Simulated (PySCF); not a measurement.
# Eu(III) with different ligands

Computed with PySCF 2.14.0, PBE0, def2-SVP on the ligands, density fitting, scalar-relativistic core potentials, no spin-orbit coupling, vacuum. The metal has lcecp-1-SVP with ECP52. Each complex is relaxed within the symmetry of a template of the same shape. Distances are means of the shortest metal–ligand contacts, charges and spins Mulliken's; removal energies are rigid, with the ligand's formal charge and no counterpoise, so too large; for an anion taken off a cation in vacuum most of it is the attraction of opposite charges, and multiply charged cations can part far more cheaply with an electron moved from ligand to metal. lcecp potentials hold a fixed number of 4f electrons in the core, out of states, spins and gaps. Ligands: MeCN acetonitrile.

| complex | point group | M–first ligand (Å) | charge on M (e) | removal of one first-named ligand (eV) | strongest infrared band, degenerate modes summed (cm⁻¹) | unstable modes (below −25 cm⁻¹) |
| --- | --- | --- | --- | --- | --- | --- |
| [Eu(PH3)]3+ | C3v | 2.942 | 2.31 | 5.49 | – | 0 |
| [Eu(H2O)]3+ | C2v | 2.213 | 2.56 | 5.02 | 3405 | 0 |
| [Eu(NH3)]3+ | C3v | 2.355 | 2.48 | 5.59 | – | 0 |

Problem. Order these by the energy to remove one first-named ligand, lowest first.
A. [Eu(CO)]3+
B. [Eu(MeCN)]3+
C. [Eu(N2)]3+
D. [Eu(H2CO)]3+
E. [Eu(HCN)]3+

Solution. C (2.50), A (2.78), E (5.59), D (6.23), B (7.39).

Problem. What else do they give?

Solution. 
| complex | point group | M–first ligand (Å) | charge on M (e) | removal of one first-named ligand (eV) | strongest infrared band, degenerate modes summed (cm⁻¹) | unstable modes (below −25 cm⁻¹) |
| --- | --- | --- | --- | --- | --- | --- |
| [Eu(CO)]3+ | C∞v | 2.607 | 2.66 | 2.78 | 259 | 0 |
| [Eu(MeCN)]3+ | C3v | 2.164 | 2.35 | 7.39 | – | 0 |
| [Eu(H2CO)]3+ | C2v | 2.106 | 2.45 | 6.23 | 1438 | 0 |
| [Eu(HCN)]3+ | C∞v | 2.249 | 2.51 | 5.59 | 2144 | 0 |
| [Eu(N2)]3+ | C∞v | 2.423 | 2.71 | 2.50 | 2441 | 0 |

One start shape was tried for each, so a minimum needn't be the lowest isomer.

Time and hardware: 29 of the runs behind this (PySCF; inputs of 3 to 7 atoms) needed 0.1 to 72 s of wall time each (median 6.6 s), on 2 threads of various Arm Neoverse and Intel Xeon processors. The hosts were shared with other jobs, which can slow a run.
